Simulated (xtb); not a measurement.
The xtb input, for an S8 ring in a less symmetric shape than its stable crown, run as a triplet (an excited state, as the ground state is a singlet) at a fixed geometry that isn't relaxed for it:
```
$ xtb mol.xyz --gfn 2 --uhf 2 --hess --json

# file mol.xyz
8

S      1.75900000    -1.78430000     0.07990000
S      1.53220000    -0.05360000     1.13450000
S      1.91110000     1.62190000     0.03530000
S      0.12080000     2.06780000    -0.96920000
S     -1.36750000     1.78240000     0.41160000
S     -2.37000000     0.10280000    -0.23390000
S     -1.52050000    -1.64200000     0.45650000
S     -0.06520000    -2.09500000    -0.91460000
```

Question: What is the computed dipole moment (GFN2-xTB (xtb))?

Answer: 0.13 D

Question: What total energy does GFN2-xTB give?

Answer: -26.019838 Ha

Question: Predict the partial charges in atom order from GFN2-xTB.

Answer: S1 0.00, S2 0.00, S3 0.00, S4 0.00, S5 0.02, S6 -0.04, S7 0.02, S8 0.00
